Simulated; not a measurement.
Species: Rg I. Configuration: [Rn] 5f14 6d10 7s1 (a chosen configuration; the ground configuration is not known).

Method: Dirac Kohn-Sham, PBE, spin-unpolarised, spherical densities, finite nucleus; Fermi nuclear charge, rms radius 6.05 fm (estimated from 0.836 A^(1/3) + 0.57 fm); computed with a radial shooting solver on a logarithmic mesh with Libxc functionals.

Energy parts (hartree):
total: -46197.3917
kinetic: 65257.2974
electron-nucleus: -127313.3543
Hartree: 16549.0321
exchange-correlation: -690.3670

Orbitals (lengths in bohr, moments of r in powers of bohr):
| orbital | occ. | eigenvalue (hartree) | <r^2> |
|---|---|---|---|
| 1s1/2 | 2 | -6861.540 | 0.0001456 |
| 2s1/2 | 2 | -1387.463 | 0.002070 |
| 2p1/2 | 2 | -1352.162 | 0.001336 |
| 2p3/2 | 4 | -973.6840 | 0.002484 |
| 3s1/2 | 2 | -370.4166 | 0.01367 |
| 3p1/2 | 2 | -352.9378 | 0.01193 |
| 3p3/2 | 4 | -261.6650 | 0.01790 |
| 3d3/2 | 4 | -233.9985 | 0.01311 |
| 3d5/2 | 6 | -218.2159 | 0.01463 |
| 4s1/2 | 2 | -104.9370 | 0.06154 |
| 4p1/2 | 2 | -96.36407 | 0.05968 |
| 4p3/2 | 4 | -70.47402 | 0.08383 |
| 4d3/2 | 4 | -57.06468 | 0.07971 |
| 4d5/2 | 6 | -52.84035 | 0.08661 |
| 4f5/2 | 6 | -35.23169 | 0.07446 |
| 4f7/2 | 8 | -33.99427 | 0.07750 |
| 5s1/2 | 2 | -26.71470 | 0.2392 |
| 5p1/2 | 2 | -22.89909 | 0.2484 |
| 5p3/2 | 4 | -15.55853 | 0.3461 |
| 5d3/2 | 4 | -9.98304 | 0.3929 |
| 5d5/2 | 6 | -8.93779 | 0.4280 |
| 5f5/2 | 6 | -2.40765 | 0.6101 |
| 5f7/2 | 8 | -2.19366 | 0.6410 |
| 6s1/2 | 2 | -4.58390 | 1.016 |
| 6p1/2 | 2 | -3.23665 | 1.172 |
| 6p3/2 | 4 | -1.76970 | 1.801 |
| 6d3/2 | 4 | -0.30021 | 3.648 |
| 6d5/2 | 6 | -0.20012 | 4.511 |
| 7s1/2 | 1 | -0.30836 | 7.573 |
| 7p1/2 | 0 | -0.08668 | 15.02 |

The highest occupied level is 6d5/2 at -5.446 eV. The electron density at the nucleus is 3.199e+07 e/bohr^3. The density falls to 0.001 e/bohr^3 at r = 4.37 bohr.

The run behind this took 0.26 s of wall time on one thread (processor not recorded).
